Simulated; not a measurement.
All-electron atom: Es0.75+ in [Rn] 5f9.25 6d2 7s1 (fractional occupations, a model configuration). All-electron calculation, Dirac Kohn-Sham, BLYP, spin-unpolarised, spherical densities, finite nucleus; open shells are shared between the two j in proportion to 2j + 1; Fermi nuclear charge, rms radius 5.85 fm (estimated from 0.836 A^(1/3) + 0.57 fm). Program: a radial shooting solver on a logarithmic mesh with Libxc functionals.

Unscreened Slater integrals over Kohn-Sham orbitals (eV). Large and small components are both included.

\begin{tabular}{lr}
integral & value \\ \hline
F0(6d5/2,6d5/2) & 8.8127 \\
F2(6d5/2,6d5/2) & 4.5012 \\
F4(6d5/2,6d5/2) & 2.9319 \\
F0(6d5/2,6d3/2) & 9.1145 \\
F2(6d5/2,6d3/2) & 4.6508 \\
G2(6d5/2,6d3/2) & 4.6362 \\
G4(6d5/2,6d3/2) & 3.0249 \\
F0(6d5/2,7s1/2) & 7.8068 \\
G2(6d5/2,7s1/2) & 3.2568 \\
F0(6d5/2,5f7/2) & 11.299 \\
F2(6d5/2,5f7/2) & 3.1891 \\
F4(6d5/2,5f7/2) & 1.5953 \\
G1(6d5/2,5f7/2) & 1.6093 \\
G3(6d5/2,5f7/2) & 1.2162 \\
G5(6d5/2,5f7/2) & 0.91799 \\
F0(6d3/2,6d3/2) & 9.4517 \\
F2(6d3/2,6d3/2) & 4.8475 \\
F0(6d3/2,7s1/2) & 7.9896 \\
G2(6d3/2,7s1/2) & 3.0594 \\
F0(6d3/2,5f7/2) & 12.005 \\
F2(6d3/2,5f7/2) & 3.6295 \\
G3(6d3/2,5f7/2) & 1.4788 \\
G5(6d3/2,5f7/2) & 1.1105 \\
F0(7s1/2,7s1/2) & 7.2247 \\
F0(7s1/2,5f7/2) & 9.1710 \\
G3(7s1/2,5f7/2) & 0.48140 \\
F0(5f7/2,5f7/2) & 22.572 \\
F2(5f7/2,5f7/2) & 11.170 \\
F4(5f7/2,5f7/2) & 7.2889 \\
F6(5f7/2,5f7/2) & 5.3515 \\
\end{tabular}

Run time: the calculation behind this took 0.21 s on one thread (processor not recorded).
